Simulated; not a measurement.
Neutral americium is in [Rn] 5f8 7s1. Calculated with a radial shooting solver on a logarithmic mesh with Libxc functionals: non-relativistic Kohn-Sham, PBE, spin-polarised, spherical densities, point nucleus. Open shells are filled with parallel spins first. One electron is removed from 6p, 5f, 6s, 7s in turn, with full relaxation. Which removal costs least, and what does each cost?

Answer. 7s 4.175 eV; 5f 6.457 eV; 6p 20.036 eV; 6s 33.945 eV. The 7s electron leaves first.

Run times: 5 timed runs behind this needed 0.23 to 0.26 s of wall time each (median 0.24 s), on one thread (processor not recorded).
